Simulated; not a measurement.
A basis-limit estimate, worked out

An elementary step of CH₅F₂Si, doublet (CH₂F₂ ([F][CH2][F]) + SiH₃ → CHF₂ ([F][CH][F]) + SiH₄; bonds formed: H1–Si5; bonds broken: H1–C2). “Start” is the structure reached by relaxing down from the saddle towards the reactants; PBE0-D4/def2-TZVP structures. The saddle:

```
atom    x (Å)    y (Å)    z (Å)
  H1  -0.1470  -0.0606   0.0341
  C2  -1.1167  -0.0297  -1.1968
  F3  -0.5055  -0.7443  -2.1371
  F4  -1.1796   1.2487  -1.5569
 Si5   1.0035  -0.0064   1.1879
  H6  -2.0951  -0.4375  -0.9324
  H7   2.1215   0.8519   0.7178
  H8   0.4208   0.5612   2.4327
  H9   1.4985  -1.3834   1.4506
```

Program: an electronic-structure code. Basis: def2-TZVPP and def2-QZVPP. Cores are frozen in the correlated methods; orbitals are unrestricted.

Energies in eV:

| quantity | saddle | start |
| --- | --- | --- |
| Hartree–Fock, triple zeta (X = 3) | -14383.91626 | -14385.17243 |
| Hartree–Fock, quadruple zeta (X = 4) | -14384.45381 | -14385.70742 |
| MP2 correlation, X = 3 | -21.56282 | -21.44780 |
| MP2 correlation, X = 4 | -23.42515 | -23.29903 |
| CCSD(T) correlation, X = 3 | -23.36622 | -23.13501 |

Task: Work out the barrier at the basis limit: extrapolate Hartree–Fock as E(X) = E∞ + A exp(−7.88 √X) and the MP2 correlation as E(X) = E∞ + B X^−2.97 (the exponents that Neese and Valeev fitted for def2-TZVPP and QZVPP), then add CCSD(T) − MP2 in triple zeta.

Result: Each step is linear, so take the differences first (saddle − start): Hartree–Fock 1.25617 (X = 3) and 1.25361 (X = 4); MP2 correlation -0.11502 and -0.12612; CCSD(T) correlation -0.23121.
Two points give E∞ = E(4) + w [E(4) − E(3)], with w = 1/(exp(7.88 (2 − √3)) − 1) = 0.1377 for Hartree–Fock and w = 1/((4/3)^2.97 − 1) = 0.7407 for the correlation.
Hartree–Fock: 1.25361 + 0.1377 × (-0.00256) = 1.2533 eV.
MP2 correlation: -0.12612 + 0.7407 × (-0.01110) = -0.1343 eV.
CCSD(T) − MP2: -0.23121 − (-0.11502) = -0.1162 eV.
Sum: 1.2533 + (-0.1343) + (-0.1162) = 1.0028 eV, or 23.13 kcal/mol. Plain CCSD(T) in triple zeta gives 1.0250 eV, so the larger basis shifts the result by -0.0222 eV.

No T1 diagnostic of these runs exceeds 0.016. ⟨S²⟩ of the unrestricted Hartree–Fock references: 0.75 to 0.78 (a pure state has 0.75).

Radical steps of this kind take place in plasma deposition and etching.

Labels in which every atom is bracketed show which atoms are joined, not bond orders.

For scale, one of the runs: CCSD(T)/def2-TZVPP, 205 basis functions, launched by `dft run in.yaml --threads 8 --pin off --events-out ev --progress --plain --max-ram 19148MiB`. Hardware: 8 CPU threads of an Intel Xeon 6975P-C, shared host. Wall time 32 s; peak host memory 7.8 GiB.
